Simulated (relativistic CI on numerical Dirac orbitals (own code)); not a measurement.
Sensitivity of the levels of Cm LIX to α and to the nuclear radius

Method of calculation: Dirac-Coulomb-Breit CI, orbitals from a KLI potential per configuration, derivatives by finite differences, unscaled Slater integrals, QED left out (own radial code, finite nucleus).

Configurations in the expansion (outside the closed core [Ar] 3d10): 4s²4p⁶4d², 4s²4p⁶4d4f, 4s²4p⁵4d³, 4s4p⁶4d²4f, 4s²4p⁶4f5s, 4s²4p⁶4f², 4s4p⁶4f³, 4p⁶4d⁴, 4p⁵4d⁵. Double excitations out of closed p, d and f shells are left out; levels of such configurations are missing from the list, as are those of other unlisted configurations, and high levels can miss mixing partners.

With x = (α/α₀)² − 1 an excitation energy changes as ω = ω₀ + qx; K = 2q/ω₀ is the relative enhancement. Terms are leading LS components, so labels can repeat. The field-shift factor is F = δν/δ⟨r²⟩ for the transition from the lowest level.

Lowest level 4s²4p⁶4d² ³F2.

```csv
Level,ω₀ (cm⁻¹),q (cm⁻¹),F (GHz/fm²)
4s²4p⁶4d² ³P0,104775,8409,1.62
4s²4p⁶4d² ³F3,582672,621700,58.6
4s²4p⁶4d² ³P2,629445,621600,59.8
4s²4p⁶4d² ³P1,648231,624600,60.4
4s²4p⁶4d² ¹G4,650739,623100,60.3
4s²4p⁶4d² ³F4,1203471,1.242e+06,118
4s²4p⁶4d² ¹D2,1240477,1.246e+06,119
4s²4p⁶4d² ¹S0,1343592,1.244e+06,119
4s²4p⁵4d³ ³D°2,1946410,159600,69.9
4s²4p⁵4d³ ⁵D°1,1978615,174600,74.2
4s²4p⁵4d³ ³P°0,1989919,158600,75.4
4s²4p⁵4d³ ³F°3,2004456,157300,68.4
4s²4p⁵4d³ ⁵F°3,2475305,774000,126
```

At this charge energies of transitions that change n are usually good to better than 1 %, and those within a shell (Δn = 0) to a few per cent.

(1) Which transition from the lowest level has the largest |K|?

Results:

(1) 4s²4p⁶4d² ³F3 at 582672 cm⁻¹, K = 2.13.
